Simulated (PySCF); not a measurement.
Job file and geometry (Å, from GFN2-xTB) of an NMR shielding run on `O(C=C)B/C=C/CF`, C$_{5}$H$_{8}$BFO, GIAO PBE0/pcSseg-1 NMR shielding, non-relativistic, gas phase in PySCF; density fitting, a coarse starting grid and PySCF grid level 2 are the driver's defaults:

```
$ OMP_NUM_THREADS=1 python probes_run.py task.json out

{"job": {"kind": "nmr", "xc": "PBE0", "basis": "pcSseg-1"}, "charge": 0, "multiplicity": 1}
C      3.902765    -0.368286    -0.090164
C      2.823816     0.370879     0.112228
O      1.577246    -0.151836     0.060083
B      0.447227     0.544459     0.254637
C     -0.887143    -0.247193     0.150990
C     -2.093555     0.293093     0.316396
C     -3.381011    -0.460959     0.217035
F     -4.454848     0.365266     0.440592
H      4.885222     0.062390    -0.046123
H      3.824917    -1.419472    -0.305035
H      2.884454     1.434207     0.330160
H      0.469591     1.702150     0.492550
H     -0.839899    -1.308169    -0.070616
H     -2.205378     1.345108     0.539247
H     -3.520711    -0.892022    -0.782239
H     -3.440290    -1.260669     0.965849
```

**Question.** What does the program print?

**Answer.** 
```
coarse grid: 13648 points
cycle   1  E = -394.5978360139  dE =  1.031e+00  |g| = 7.156e-01  |ddm| = 3.463e+00
cycle   2  E = -394.4970044617  dE =  1.008e-01  |g| = 1.041e+00  |ddm| = 1.296e+00
cycle   3  E = -394.6922649334  dE = -1.953e-01  |g| = 1.300e-01  |ddm| = 8.416e-01
cycle   4  E = -394.6956132598  dE = -3.348e-03  |g| = 5.102e-02  |ddm| = 1.318e-01
cycle   5  E = -394.6961613106  dE = -5.481e-04  |g| = 1.755e-02  |ddm| = 5.026e-02
cycle   6  E = -394.6962402711  dE = -7.896e-05  |g| = 4.227e-03  |ddm| = 1.800e-02
cycle   7  E = -394.6962444395  dE = -4.168e-06  |g| = 1.049e-03  |ddm| = 3.436e-03
final grid: 133040 points
cycle   8  E = -394.7597372656  dE = -3.887e-05  |g| = 1.005e-02  |ddm| = 2.585e-02
cycle   9  E = -394.7597169299  dE =  2.034e-05  |g| = 1.475e-02  |ddm| = 1.593e-02
cycle  10  E = -394.7597577879  dE = -4.086e-05  |g| = 1.840e-03  |ddm| = 1.004e-02
cycle  11  E = -394.7597585664  dE = -7.784e-07  |g| = 3.745e-04  |ddm| = 1.807e-03
cycle  12  E = -394.7597585948  dE = -2.844e-08  |g| = 1.469e-04  |ddm| = 3.831e-04
cycle  13  E = -394.7597585996  dE = -4.762e-09  |g| = 3.325e-05  |ddm| = 1.243e-04
cycle  14  E = -394.7597585998  dE = -2.840e-10  |g| = 9.105e-06  |ddm| = 3.562e-05
converged SCF energy = -394.7597585998

GIAO shielding tensors (ppm)
atom      isotropic    diamagn.    paramagn.     s11        s22        s33       span
  0 C       81.502     253.764    -172.261    -24.088    105.567    163.028    187.116
  1 C       27.662     250.392    -222.731    -79.645     68.938     93.692    173.337
  2 O       79.398     398.530    -319.132    -85.660     13.618    310.236    395.896
  3 B       59.543     196.158    -136.615     33.454     53.615     91.561     58.107
  4 C       50.268     260.638    -210.370    -57.456     33.742    174.518    231.975
  5 C       15.323     254.262    -238.939   -105.152     19.408    131.712    236.864
  6 C       99.199     245.215    -146.016     65.743     80.465    151.390     85.647
  7 F      423.759     466.159     -42.401    380.393    417.508    473.375     92.981
  8 H       26.909      26.710       0.199     25.047     26.163     29.518      4.471
  9 H       26.456      31.363      -4.907     23.899     25.212     30.256      6.357
 10 H       24.612      29.000      -4.387     22.615     23.436     27.786      5.170
 11 H       26.471      33.025      -6.553     25.419     25.527     28.468      3.049
 12 H       25.554      35.477      -9.923     21.504     24.936     30.223      8.719
 13 H       24.422      32.628      -8.206     20.766     24.398     28.102      7.336
 14 H       26.077      28.159      -2.082     21.983     26.585     29.664      7.681
 15 H       26.079      27.912      -1.832     21.986     26.581     29.671      7.685
```

Size and cost of the density-fitted run: 176 basis functions, 68 s wall time (57 s CPU) on 1 thread of an Intel Xeon, shared host; peak memory 0.77 GiB.
